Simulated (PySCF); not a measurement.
**From PBE to CCSD(T): MH along the sixth-period p block**

PBE and CCSD(T) in PySCF with def2-SVPD on every atom (core potentials on Tl, Pb, Bi, At), for the lowest determinant that a PBE0 search found; no spin–orbit coupling.

| molecule | state (unpaired electrons) | PBE Re (Å) | PBE ωe (cm⁻¹) | PBE De (eV) | CCSD(T) Re (Å) | CCSD(T) ωe (cm⁻¹) | CCSD(T) De (eV) |
| --- | --- | --- | --- | --- | --- | --- | --- |
| TlH | singlet (closed shell) | 1.941 | 1308 | 2.53 | 1.912 | 1333 | 2.47 |
| PbH | doublet (π ↑) | 1.880 | 1535 | 2.48 | ? | ? | ? |
| BiH | triplet (π ↑↑) | 1.823 | 1731 | 2.43 | 1.807 | 1740 | 2.15 |
| HAt | singlet (closed shell) | 1.724 | 2089 | 3.12 | 1.706 | 2129 | 2.96 |

Estimate the CCSD(T) values of PbH by adding the mean shift from PBE to CCSD(T) of the other rows, and compare with the calculation.

The mean shifts are -2.1 pm, +25 cm⁻¹ and -0.17 eV, which give 1.859 Å, 1560 cm⁻¹ and 2.31 eV. CCSD(T)/def2-SVPD gives Re = 1.859 Å, ωe = 1554 cm⁻¹, De = 2.33 eV.

What are the mean differences of PBE from CCSD(T) over the whole series?

Re +2.1 pm, ωe -23 cm⁻¹, De +0.16 eV.

In a basis of this size CCSD(T) is itself not converged; it tends to give bonds that are too long and too weak.

Correlated steps freeze 4 core orbitals. Correlated levels converge slowly with the basis: in double zeta they bind strong bonds too weakly, by up to about 1 eV, and carry superposition errors of some tenths. These are scalar-relativistic numbers at best; spin–orbit coupling would shift them, the dissociation energy most. Where the molecule has an RHF reference, its open-shell atoms are computed with UHF. States were picked by a PBE0 search and need not be the measured ground states.
